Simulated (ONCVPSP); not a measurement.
Potentials for U compared

Generated with ld1.x 7.5 (TM, RRKJ, ultrasoft, PAW), atompaw 4.2 or ONCVPSP 4.0.1. The cutoff is in Ry: for ld1.x and atompaw files where the sum of valence levels is converged to 10 mRy in a Bessel basis, for ONCV files where the hardest occupied wave has 1 mHa per electron of residual kinetic energy. The error is the largest all-electron minus pseudo excitation energy over each file’s own test configurations (ionisations up to +4, promotions, holes and added fractions of an electron), all of which were solved. The labels leave out finer settings (local radius, basis sizes, second energies), which also bear on the numbers. Spin-polarised tests are not counted. The rows are a selection from randomly drawn settings: files with unsolved tests, undetermined cutoffs or missed reference levels are left out.

A true bound ghost makes a file unfit for plane-wave use even where its test errors are small: the radial tests pick states by their node count and pass the ghost by.

```csv
potential,cutoff (Ry),largest error (meV),bound ghosts
"ONCV, revPBE, scalar-relativistic, rc 2.50/2.30/4.00/1.65 (spdf), local smoothed, core correction no, reference 5f2 6s2 6p6 6d2 7s2, qcut 6.2/6/4.1/10.6, projectors 2/2/1/3",90,-114,none
"ONCV, revPBE, scalar-relativistic, rc 3.05/2.20/3.60/1.30 (spdf), local smoothed, core correction yes, reference 5f3 6p6 6d1, qcut 1.8/5.4/4.2/8.7, projectors 3/3/2/2",215,-105,"s, p, d"
"ONCV, PBE, scalar-relativistic, rc 2.70/3.55/4.00/1.50 (spdf), local smoothed, core correction no, reference 5f3 6s2 6p6 6d1 7s1.5 7p0.5, qcut 5.8/3.4/3.8/12.6, projectors 2/2/3/2",104,-16,s
```

(1) Fill in the row for U: ONCV, PBE, scalar-relativistic, rc 2.45/2.90/2.16/1.30 (spdf), local smoothed, core correction no, reference 5f3 6s2 6p6 6d1 7s1.5, qcut 4.6/5.7/3.3/8.2, projectors 2/2/2/2.

(2) Fill in the row for U: ONCV, PBEsol, fully relativistic, rc 2.40/2.15/4.00/2.00 (spdf), local smoothed, core correction yes, reference 5f3 6s2 6p6 6d1 7s1.75, qcut 3.8/3.9/3.8/9.5, projectors 2/1/1/3.

Answers

(1) cutoff 235 Ry, largest error +14 meV, bound ghosts: s.

(2) cutoff 68 Ry, largest error -14 meV, bound ghosts: none.

Run times: 5 timed runs behind this took 6.8 to 9.2 s of wall time each (median 7.8 s), on one thread (processor not recorded).
